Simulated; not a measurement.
Reactions of C3H4OSi, SMILES `C#C[SiH2]C=O`.

Gas-phase electronic energies from the program, PBE0-D4/def2-TZVP geometries. CCSD(T)/CBS adds triple-zeta CCSD(T) − MP2 to the extrapolated MP2 energy (def2 sets, frozen cores). This one scheme is used for every species. def2 core potentials past Kr. For Sb outer-core shells are correlated without core-valence functions, which leaves a few kJ/mol of doubt a bond. One conformer a species, not always the lowest. Close contacts that the SMILES don't draw, and that count in the energies: Al···Cl 2.46 Å in `Cl[CH2][AlH][Cl]`.

Task: Order these by ΔE at CCSD(T)/CBS, lowest first. (An estimate is asked.)
A. `C#C[SiH2]C=O` + `O[SiH](F)S` → `C#C[SiH2]F` + `O=C[SiH](O)S`
B. `C#C[SiH2]C=O` + H₂S → `C#C[SiH2]S` + `C=O`
C. `C#C[SiH2]C=O` + `CB(F)[SiH2][AlH2]` → `O=C[SiH2][SiH2][AlH2]` + `C#CB(C)F`
D. `C#C[SiH2]C=O` + `CCOC` → `C#C[SiH2]CC` + `COC=O`
E. `C#C[SiH2]C=O` + `Cl[CH2][AlH][Cl]` → `C#C[SiH2][AlH][Cl]` + `O=CCCl`
F. `C#C[SiH2]C=O` + `[NH2][SbH2]` → `O=C[NH][SbH2]` + `C#C[SiH3]`

Result: D (-133.1 kJ/mol), F (-82.8 kJ/mol), B (-74.7 kJ/mol), C (-42.7 kJ/mol), E (-3.6 kJ/mol), A (+10.0 kJ/mol).

Largest T1 diagnostic: 0.017, for `O=C[NH][SbH2]`.

Wall times of runs on species here (3 to 13 atoms): PBE0-D4/def2-TZVP relaxation (19 runs), 0.6 s to 2.9 min each; PBE0-D4/def2-TZVP vibrational analysis (15 runs), 2.9 s to 5.2 min each. They ran on 2 to 4 threads of various Arm Neoverse and Intel Xeon processors (where recorded). Some hosts were shared, so the times are rough. The program was a development build.
